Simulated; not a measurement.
Program: an electronic-structure code. Geometries: PBE0-D4/def2-TZVP. ΔE: electronic, gas phase. CCSD(T)/CBS adds triple-zeta CCSD(T) − MP2 to the extrapolated MP2 energy (def2 sets, frozen cores). Functionals use def2-TZVPP. def2 core potentials past Kr. For In outer-core shells are correlated without core-valence functions, which leaves a few kJ/mol of doubt a bond. One conformer a species, not always the lowest.

Reaction (redistribution): `CC(C)[Si]Cl` + `C[CH2][InH2]` → `CC[Si]Cl` + `C[CH](C)[InH2]`

`CC(C)[Si]Cl`:

```xyz
12

C    -0.851    0.116    1.035
C    -0.227    0.467   -0.307
C     0.265   -0.778   -1.056
Si    1.246    1.672   -0.322
Cl    2.428    0.818    1.181
H    -0.123   -0.369    1.688
H    -1.694   -0.572    0.905
H    -1.228    1.000    1.556
H    -0.980    0.964   -0.937
H    -0.574   -1.436   -1.301
H     0.767   -0.538   -2.001
H     0.970   -1.345   -0.442
```

`C[CH2][InH2]`:

Cartesian coordinates in Å:
```
C 0.950 -0.914 0.408
C -0.083 -0.391 -0.581
In -1.083 1.440 -0.001
H 1.419 -1.839 0.055
H 0.507 -1.128 1.384
H 1.752 -0.191 0.578
H -0.867 -1.135 -0.760
H 0.370 -0.206 -1.561
H -2.284 2.158 -1.023
H -0.681 2.205 1.502
```

`CC[Si]Cl`:

Z-matrix (Å, degrees):
```
C
C 1 1.519
H 1 1.093 2 111.6
H 1 1.092 2 111.2 3 -120.5
H 1 1.092 2 111.2 3 120.5
Si 2 1.893 1 123.2 3 180.0
H 2 1.103 1 111.3 3 -57.1
H 2 1.103 1 111.3 3 57.0
Cl 6 2.091 2 101.5 1 -0.1
```

`C[CH](C)[InH2]`:

Cartesian coordinates in Å:
```
C -0.065 0.745 1.284
C 0.453 -0.097 0.126
C 0.584 0.739 -1.141
In -0.853 -1.807 -0.232
H 0.579 1.618 1.452
H -1.072 1.127 1.088
H -0.102 0.188 2.225
H 1.437 -0.496 0.388
H -0.385 1.124 -1.475
H 1.021 0.179 -1.973
H 1.229 1.612 -0.969
H -0.300 -3.448 -0.204
H -2.525 -1.484 -0.570
```

| level | ΔE (kcal/mol) |
| --- | --- |
| ωB97M-V | 1.3 |
| PBE | 0.6 |
| CCSD/def2-SVP | 1.3 |
| HF/def2-QZVPP | 1.1 |

(1) What does CCSD(T)/CBS give? (Estimate.)

Largest T1 diagnostic among the species: 0.012.

Results:

(1) The program gave: +0.7 kcal/mol. The listed levels differ from it by 0.6, -0.1, 0.6, 0.4 kcal/mol.

Leaving LDA and LC-ωPBE aside and taking each functional with its dispersion term where it has one, the values, not all of them listed here, spread over 0.5 kcal/mol, from B97M-V to ωB97M-V.

CCSD(T)/CBS has its own doubt, a few kJ/mol and more with outer-core shells, so smaller differences from it don't rank the levels.

Wall-clock times of runs on species here (9 to 13 atoms): LC-wPBE/def2-TZVPP single point (3 runs), 2.3 to 8 s each on 2 to 4 threads; CCSD(T)/def2-SVP single point (4 runs), 3 to 16 s each on 2 to 4 threads; B97M-V/def2-TZVPP single point (4 runs), 7 to 18 s each on 2 to 4 threads; MP2/def2-QZVPP single point (4 runs), 14 to 36 s each on 2 to 4 threads, plus one NVIDIA H100 GPU for one of the runs; CCSD(T)/def2-TZVPP single point (4 runs), 34 s to 3.6 min each on 2 to 4 threads, plus one NVIDIA H100 GPU for one of the runs; PBE0-D4/def2-TZVP vibrational analysis (4 runs), 91 s to 10 min each on 2 to 4 threads. The processor was Arm Neoverse V1 (where recorded). Some hosts and some GPUs were shared, and the program was a development build.
